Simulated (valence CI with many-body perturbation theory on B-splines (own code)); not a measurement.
# Db XXXIV: M1 decay

Level of theory: configuration interaction combined with many-body perturbation theory (CI+MBPT): four valence electrons over a frozen Dirac-Fock core [Xe] 4f14, a basis of 9 s, 9 p, 10 d, 8 f, 5 g, 3 h, 1 i functions for each j, with the one-electron correlation potential Σ1 (screened to all orders), the two-electron term Σ2, the three-electron term Σ3, Breit, model QED; selected single and double excitations, second order for the rest (own B-spline code, finite nucleus).

No measured spectrum was set against this ion. As an estimate, large intervals hold to a few tenths of a per cent, small ones and those within an open d or f shell to about a per cent. The list stops below the first excitations out of the core. Only levels of the ground parity were solved; by the run's estimate the other parity begins above the list, which can be wrong where configurations are misplaced.

Lines 1 to 50 of 112 in falling wavelength, among levels below 112.20 eV, chosen from the decays that carry over 1 % of a level's rate. Wavelengths and rates use the calculated energies. S is in atomic units (e²a₀⁴ for E2 and M2, e²a₀⁶ for E3), for M1 in squared Bohr magnetons. Weak lines are less certain than strong ones. Lines between different terms over intervals too small for the method are left out, as are lines whose strength nearly cancels. The highest levels of a list are the least certain.

Levels are named by their leading jj configuration (3d3/2^4 stands for four electrons in 3d with j = 3/2), which in mixed levels can hold well under half, so a name can repeat and another be missing. Letters in brackets count levels of one name in rising energy.

| λ vac (Å) | Upper | Lower | Type | A (s⁻¹) | S (a.u.) |
| --- | --- | --- | --- | --- | --- |
| 14110 | (5d3/2^3 5d5/2) J=3 | (5d3/2^3 5d5/2) J=2 | M1 | 3.61e+00 | 2.63e+00 |
| 11070 | (5d3/2^2 5d5/2^2) J=6 | (5d3/2^2 5d5/2^2) J=5 | M1 | 4.93e+00 | 3.23e+00 |
| 7904 | (5d3/2^3 5d5/2) J=3 | (5d3/2^3 5d5/2) J=4 | M1 | 1.48e+01 | 1.90e+00 |
| 2791 | (5d3/2^3 5d5/2) J=2 | (5d3/2^3 5d5/2) J=1 | M1 | 5.65e+02 | 2.28e+00 |
| 2560 | (5d3/2^2 5d5/2^2) J=2 [d] | (5d3/2^2 5d5/2^2) J=2 [c] | M1 | 4.66e+02 | 1.45e+00 |
| 1475 | (5d3/2^2 5d5/2^2) J=2 [d] | (5d3/2^2 5d5/2^2) J=2 [b] | M1 | 2.73e+02 | 1.62e-01 |
| 1331 | (5d3/2^2 5d5/2^2) J=4 [c] | (5d3/2^2 5d5/2^2) J=4 [a] | M1 | 5.82e+02 | 4.58e-01 |
| 1236 | (5d3/2^2 5d5/2^2) J=2 [d] | (5d3/2^2 5d5/2^2) J=1 | M1 | 1.31e+02 | 4.60e-02 |
| 988.2 | (5d3/2^2 5d5/2^2) J=2 [d] | (5d3/2^2 5d5/2^2) J=3 [a] | M1 | 5.18e+02 | 9.27e-02 |
| 841.5 | (5d3/2^2 5d5/2^2) J=0 [b] | (5d3/2^2 5d5/2^2) J=1 | M1 | 7.81e+03 | 1.73e-01 |
| 728.2 | (5d3/2 5d5/2^3) J=4 [a] | (5d3/2^2 5d5/2^2) J=4 [c] | M1 | 3.53e+03 | 4.55e-01 |
| 718.5 | (5d3/2 5d5/2^3) J=3 [a] | (5d3/2^2 5d5/2^2) J=4 [c] | M1 | 5.41e+03 | 5.21e-01 |
| 705.8 | (5d3/2 5d5/2^3) J=1 [b] | (5d3/2^2 5d5/2^2) J=0 [b] | M1 | 1.92e+04 | 7.51e-01 |
| 694.9 | (5d3/2 5d5/2^3) J=2 [a] | (5d3/2^2 5d5/2^2) J=2 [d] | M1 | 4.37e+03 | 2.72e-01 |
| 670.8 | (5d3/2 5d5/2^3) J=3 [b] | (5d3/2^2 5d5/2^2) J=2 [d] | M1 | 7.08e+03 | 5.55e-01 |
| 667.2 | (5d3/2 5d5/2^3) J=3 [a] | (5d3/2^2 5d5/2^2) J=2 [c] | M1 | 4.54e+03 | 3.50e-01 |
| 609.9 | (5d5/2^4) J=4 | (5d3/2 5d5/2^3) J=3 [c] | M1 | 7.61e+03 | 5.76e-01 |
| 592.9 | (5d3/2^2 5d5/2^2) J=2 [a] | (5d3/2^3 5d5/2) J=3 | M1 | 4.68e+03 | 1.81e-01 |
| 569.0 | (5d3/2^2 5d5/2^2) J=2 [a] | (5d3/2^3 5d5/2) J=2 | M1 | 4.49e+04 | 1.53e+00 |
| 563.7 | (5d3/2 5d5/2^3) J=3 [b] | (5d3/2^2 5d5/2^2) J=4 [c] | M1 | 2.45e+03 | 1.14e-01 |
| 562.4 | (5d3/2^2 5d5/2^2) J=4 [a] | (5d3/2^3 5d5/2) J=3 | M1 | 1.76e+04 | 1.04e+00 |
| 559.9 | (5d3/2 5d5/2^3) J=3 [a] | (5d3/2^2 5d5/2^2) J=2 [b] | M1 | 6.23e+03 | 2.84e-01 |
| 556.7 | (5d3/2 5d5/2^3) J=1 [b] | (5d3/2^2 5d5/2^2) J=2 [d] | M1 | 4.91e+04 | 9.41e-01 |
| 555.2 | (5d3/2^2 5d5/2^2) J=3 [a] | (5d3/2^3 5d5/2) J=3 | M1 | 9.72e+04 | 4.32e+00 |
| 553.3 | (5d3/2 5d5/2^3) J=3 [a] | (5d3/2^2 5d5/2^2) J=4 [b] | M1 | 1.44e+04 | 6.31e-01 |
| 551.6 | (5d3/2 5d5/2^3) J=3 [c] | (5d3/2^2 5d5/2^2) J=2 [d] | M1 | 1.78e+04 | 7.75e-01 |
| 547.1 | (5d3/2 5d5/2^3) J=4 [a] | (5d3/2^2 5d5/2^2) J=3 [b] | M1 | 4.11e+03 | 2.25e-01 |
| 546.6 | (5d3/2 5d5/2^3) J=2 [a] | (5d3/2^2 5d5/2^2) J=2 [c] | M1 | 1.09e+04 | 3.30e-01 |
| 543.8 | (5d5/2^4) J=2 | (5d3/2 5d5/2^3) J=3 [c] | M1 | 2.46e+04 | 7.32e-01 |
| 534.2 | (5d3/2^2 5d5/2^2) J=3 [a] | (5d3/2^3 5d5/2) J=2 | M1 | 6.92e+04 | 2.74e+00 |
| 531.6 | (5d3/2 5d5/2^3) J=3 [b] | (5d3/2^2 5d5/2^2) J=2 [c] | M1 | 4.14e+03 | 1.61e-01 |
| 526.6 | (5d3/2 5d5/2^3) J=1 [a] | (5d3/2^2 5d5/2^2) J=2 [b] | M1 | 1.40e+04 | 2.28e-01 |
| 525.7 | (5d3/2 5d5/2^3) J=2 [b] | (5d3/2^2 5d5/2^2) J=2 [d] | M1 | 8.51e+03 | 2.29e-01 |
| 525.0 | (5d3/2^2 5d5/2^2) J=4 [a] | (5d3/2^3 5d5/2) J=4 | M1 | 1.51e+05 | 7.28e+00 |
| 523.8 | (5d3/2^3 5d5/2) J=1 | (5d3/2^4) J=0 | M1 | 1.67e+05 | 2.67e+00 |
| 509.7 | (5d5/2^4) J=4 | (5d3/2 5d5/2^3) J=3 [b] | M1 | 2.33e+04 | 1.03e+00 |
| 506.0 | (5d3/2 5d5/2^3) J=5 | (5d3/2^2 5d5/2^2) J=4 [b] | M1 | 7.18e+04 | 3.79e+00 |
| 502.3 | (5d3/2 5d5/2^3) J=4 [a] | (5d3/2^2 5d5/2^2) J=5 | M1 | 1.51e+04 | 6.40e-01 |
| 492.6 | (5d3/2 5d5/2^3) J=1 [a] | (5d3/2^2 5d5/2^2) J=1 | M1 | 9.09e+04 | 1.21e+00 |
| 490.5 | (5d3/2^2 5d5/2^2) J=5 | (5d3/2^3 5d5/2) J=4 | M1 | 8.31e+04 | 4.00e+00 |
| 481.9 | (5d3/2^2 5d5/2^2) J=1 | (5d3/2^3 5d5/2) J=2 | M1 | 1.56e+05 | 1.94e+00 |
| 481.9 | (5d3/2^2 5d5/2^2) J=3 [b] | (5d3/2^3 5d5/2) J=3 | M1 | 2.38e+04 | 6.91e-01 |
| 478.9 | (5d3/2 5d5/2^3) J=5 | (5d3/2^2 5d5/2^2) J=6 | M1 | 3.67e+04 | 1.64e+00 |
| 477.0 | (5d3/2 5d5/2^3) J=3 [c] | (5d3/2^2 5d5/2^2) J=4 [c] | M1 | 8.90e+04 | 2.51e+00 |
| 475.8 | (5d3/2 5d5/2^3) J=4 [a] | (5d3/2^2 5d5/2^2) J=3 [a] | M1 | 8.10e+04 | 2.91e+00 |
| 473.0 | (5d3/2^2 5d5/2^2) J=4 [b] | (5d3/2^3 5d5/2) J=3 | M1 | 3.35e+04 | 1.18e+00 |
| 472.7 | (5d3/2^2 5d5/2^2) J=2 [a] | (5d3/2^3 5d5/2) J=1 | M1 | 2.34e+05 | 4.57e+00 |
| 472.6 | (5d3/2 5d5/2^3) J=6 | (5d3/2^2 5d5/2^2) J=6 | M1 | 7.34e+04 | 3.74e+00 |
| 472.4 | (5d3/2 5d5/2^3) J=2 [a] | (5d3/2^2 5d5/2^2) J=2 [b] | M1 | 7.96e+04 | 1.56e+00 |
| 471.6 | (5d3/2 5d5/2^3) J=3 [a] | (5d3/2^2 5d5/2^2) J=3 [a] | M1 | 1.32e+05 | 3.59e+00 |

The calculation behind this took 2.5 min (wall time) on one thread of Arm Neoverse V1. The host was shared with other jobs, which can slow a run.
